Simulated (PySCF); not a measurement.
# A basis-limit estimate, worked out

An elementary step of CH₄F₂Si, singlet (CH₃FSi ([CH3][Si][F]) + HF → SiF₂ + CH₄; Si–C, H–F broken or loosened, Si–F, C–H formed or tightened). “Start” and “end” are the PBE0-D4/def2-TZVP structures reached by relaxing down either side of its saddle point, with the molecules still in contact.

Computed with PySCF 2.14 with density fitting (its default auxiliary sets; JK sets also for MP2 and CCSD(T)) (basis: def2-TZVPP and def2-QZVPP); correlated methods freeze the cores.

Energies in eV:

| quantity | end | start |
| --- | --- | --- |
| Hartree–Fock, triple zeta (X = 3) | -14373.72064 | -14371.55274 |
| Hartree–Fock, quadruple zeta (X = 4) | -14374.30398 | -14372.10468 |
| MP2 correlation, X = 3 | -21.69434 | -21.87775 |
| MP2 correlation, X = 4 | -23.60082 | -23.81288 |
| CCSD(T) correlation, X = 3 | -23.20763 | -23.40625 |

**Question.** Work out the step energy at the basis limit: extrapolate Hartree–Fock as E(X) = E∞ + A exp(−7.88 √X) and the MP2 correlation as E(X) = E∞ + B X^−2.97 (the exponents that Neese and Valeev fitted for def2-TZVPP and QZVPP), then add CCSD(T) − MP2 in triple zeta.

**Answer.** Each step is linear, so take the differences first (end − start): Hartree–Fock -2.16790 (X = 3) and -2.19930 (X = 4); MP2 correlation 0.18341 and 0.21206; CCSD(T) correlation 0.19862.
Two points give E∞ = E(4) + w [E(4) − E(3)], with w = 1/(exp(7.88 (2 − √3)) − 1) = 0.1377 for Hartree–Fock and w = 1/((4/3)^2.97 − 1) = 0.7407 for the correlation.
Hartree–Fock: -2.19930 + 0.1377 × (-0.03140) = -2.2036 eV.
MP2 correlation: 0.21206 + 0.7407 × 0.02865 = 0.2333 eV.
CCSD(T) − MP2: 0.19862 − 0.18341 = 0.0152 eV.
Sum: -2.2036 + 0.2333 + 0.0152 = -1.9551 eV, or -45.09 kcal/mol. Plain CCSD(T) in triple zeta gives -1.9693 eV, so the larger basis shifts the result by 0.0142 eV.

No T1 diagnostic of these runs exceeds 0.014. The restricted Hartree–Fock reference is unstable towards an unrestricted one at one or more of these structures.

Labels in which every atom is bracketed show which atoms are joined, not bond orders.

For scale, one of the runs: CCSD(T)/def2-TZVPP, 191 basis functions, launched by `OMP_NUM_THREADS=4 python run.py`. Time: 4.5 min of wall clock on 4 CPU threads of an Intel Xeon Platinum 8375C; the host was shared. Peak host memory: 2.4 GiB.
